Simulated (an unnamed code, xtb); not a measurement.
**Two isomers of C6H14O**

We compare X, `CC[C@@H](C)[C@H](C)O`, a singlet, with Y, `CCC(C)(O)CC`, a singlet. Both are isolated molecules in the gas phase, relaxed with PBE-D3(BJ)/def2-SVP, each in the lowest conformer that the search found.

X (Å):

```yaml
atoms:
  - { symbol: C, position_ang: [-1.8460, 2.4707, 0.7352] }
  - { symbol: C, position_ang: [-0.6763, 1.9403, -0.0959] }
  - { symbol: C, position_ang: [-0.2517, 0.5033, 0.2519] }
  - { symbol: C, position_ang: [-1.3397, -0.5360, -0.0446] }
  - { symbol: C, position_ang: [1.0983, 0.1350, -0.4011] }
  - { symbol: C, position_ang: [1.0687, 0.0317, -1.9272] }
  - { symbol: O, position_ang: [1.5075, -1.0988, 0.1875] }
  - { symbol: H, position_ang: [-1.6172, 2.4313, 1.8209] }
  - { symbol: H, position_ang: [-2.7712, 1.8819, 0.5711] }
  - { symbol: H, position_ang: [-2.0778, 3.5244, 0.4802] }
  - { symbol: H, position_ang: [-0.9387, 1.9953, -1.1763] }
  - { symbol: H, position_ang: [0.1999, 2.6133, 0.0372] }
  - { symbol: H, position_ang: [-0.0444, 0.4687, 1.3459] }
  - { symbol: H, position_ang: [-2.2247, -0.3939, 0.6062] }
  - { symbol: H, position_ang: [-0.9469, -1.5560, 0.1313] }
  - { symbol: H, position_ang: [-1.6896, -0.4741, -1.0967] }
  - { symbol: H, position_ang: [1.8190, 0.9475, -0.1245] }
  - { symbol: H, position_ang: [0.7586, 0.9857, -2.3992] }
  - { symbol: H, position_ang: [0.3755, -0.7666, -2.2597] }
  - { symbol: H, position_ang: [2.0794, -0.2113, -2.3189] }
  - { symbol: H, position_ang: [2.3045, -1.3948, -0.2877] }
```

Y (Å):

```csv
atom,x (Å),y (Å),z (Å)
C,0.6499,-0.5044,0.7843
C,-0.7462,0.0586,0.5236
C,-0.7700,1.5390,0.0690
C,-2.2218,2.0058,-0.1125
C,0.0613,1.7862,-1.2061
C,-0.3293,0.9650,-2.4332
O,-0.1285,2.3594,1.0599
H,1.2333,-0.6165,-0.1522
H,0.6008,-1.5015,1.2653
H,1.2149,0.1779,1.4503
H,-1.3537,-0.0059,1.4553
H,-1.2878,-0.5634,-0.2213
H,-2.2471,3.0790,-0.3871
H,-2.7919,1.8770,0.8323
H,-2.7523,1.4277,-0.8957
H,-0.6540,2.2725,1.8775
H,1.1248,1.6043,-0.9465
H,-0.0079,2.8721,-1.4288
H,-0.1998,-0.1238,-2.2643
H,-1.3851,1.1321,-2.7298
H,0.3006,1.2371,-3.3036
```

Question: Which of the two would you expect CCSD(T)/def2-SVP + ΔMP2/def2-TZVPP electronic energies to favour?

Answer: Structure Y; the calculation gives E(Y) − E(X) = −0.127 eV.

Level by level:

```csv
level,geometry,E(Y) − E(X) (eV),departure from the last row (eV),"job, with rough time for the two"
GFN2-xTB,GFN2-xTB,−0.096,+0.031,optimisation
HF/STO-3G,GFN2-xTB,−0.076,+0.050,"single point, 0.8 s"
r2SCAN-D4/def2-SVP,GFN2-xTB,−0.147,−0.021,"single point, 8.8 s"
PBE-D3(BJ)/def2-SVP,PBE-D3(BJ)/def2-SVP,−0.123,+0.003,"optimisation, 29 s"
HF/def2-SVP,PBE-D3(BJ)/def2-SVP,−0.078,+0.048,part of the CCSD(T) run
MP2/def2-SVP,PBE-D3(BJ)/def2-SVP,−0.147,−0.020,part of the CCSD(T) run
CCSD(T)/def2-SVP,PBE-D3(BJ)/def2-SVP,−0.140,−0.013,single point
CCSD(T)/def2-SVP + ΔMP2/def2-TZVPP,PBE-D3(BJ)/def2-SVP,−0.127,,"single point, 2.1 min"
```

As drawn, both hold the same kinds of bond in the same numbers.

None of the levels shown reverses the order. The largest departure from CCSD(T)/def2-SVP + ΔMP2/def2-TZVPP is that of HF/STO-3G, 0.050 eV. The last row adds to CCSD(T) the change of the MP2 difference between the two basis sets, here +0.013 eV.

With thermal terms from frequencies at re-optimised GFN2-xTB minima (ideal gas, soft modes damped towards free rotors, one conformer each, 298.15 K, 1 atm): the zero-point term adds −0.005 eV; ΔH is −0.133 and ΔG −0.120 eV.

The correlated steps freeze 7 core orbitals. Mirror images aren't counted in ΔG. Run with the unnamed code, xtb 6.7.1; the last row on 4 threads of Intel(R) Xeon(R) Platinum 8259CL CPU @ 2.50GHz (Skylake/Cascade Lake) on a shared host.

Wall times with 21 atoms in the input: unnamed code (10 runs), 0.38 to 51 s each. They ran on 4 threads of Intel Xeon Platinum 8259CL (Skylake/Cascade Lake). The times give a sense of scale. The machines were shared with other jobs. The unnamed code was a development build.
